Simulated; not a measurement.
Coupled-cluster diagnostics for Nb(NMe)(NMe2)3 (C₇H₂₁N₄Nb).

Geometry of the singlet (PBE-D4/def2-SVP):

```xyz
33

Nb   -0.2120   -0.1389   -0.1056
N    -1.5820   -1.0359   -0.7906
C    -2.6790   -1.7536   -1.3393
H    -3.6028   -1.1292   -1.3853
H    -2.4692   -2.1023   -2.3785
H    -2.9270   -2.6588   -0.7355
N     0.3692   -1.1092    1.5682
C    -0.3092   -2.1827    2.2643
C     1.6602   -0.7943    2.1460
H     0.2949   -3.1243    2.2697
H    -1.2814   -2.4040    1.7835
H    -0.5076   -1.9234    3.3339
H     2.1774    0.0084    1.5748
H     1.5772   -0.4398    3.2035
H     2.3487   -1.6758    2.1484
N    -0.8597    1.7289    0.3098
C    -2.1066    2.3534   -0.0807
C    -0.0576    2.5713    1.1739
H    -2.7351    2.6208    0.8054
H    -2.6966    1.6733   -0.7246
H    -1.9357    3.3009   -0.6497
H     0.8779    2.0581    1.4892
H     0.2463    3.5248    0.6745
H    -0.5982    2.8502    2.1126
N     1.2534   -0.1206   -1.4959
C     1.3326   -0.8813   -2.7256
C     2.3513    0.8126   -1.3426
H     1.3388   -0.2185   -3.6270
H     0.4693   -1.5685   -2.8135
H     2.2656   -1.4961   -2.7739
H     2.2510    1.4101   -0.4094
H     3.3431    0.2977   -1.2948
H     2.4029    1.5466   -2.1852
```

In the def2 sets Nb takes a core potential; there is no spin–orbit coupling. Correlated methods freeze 11 core orbitals; core or outer-core shells of Nb are correlated, in sets that lack core-valence functions.

(1) Estimate the CCSD(T) correlation energy, the shares of MP2 and (T), T1 and the reference's ⟨S²⟩ for: charge 0, singlet, own geometry in def2-SVP; and the rough time on 2 threads of AMD EPYC 7R13 on a shared host and a share (18 GiB) of an NVIDIA H100 80GB HBM3.

Answers

(1) 
| state | basis | correlation (eV) | MP2 share (%) | (T) share (%) | T1 | ⟨S²⟩ (pure) | wall time |
| --- | --- | --- | --- | --- | --- | --- | --- |
| charge 0, singlet, own geometry | def2-SVP | -61.017 | 92.2 | 3.9 | 0.017 | 0.00 (0.00) | 15 s |
Customary marks for T1 are 0.02 (closed shells), 0.045 (open shells) and about 0.05 (3d metals). T1 stays under 0.02 throughout.
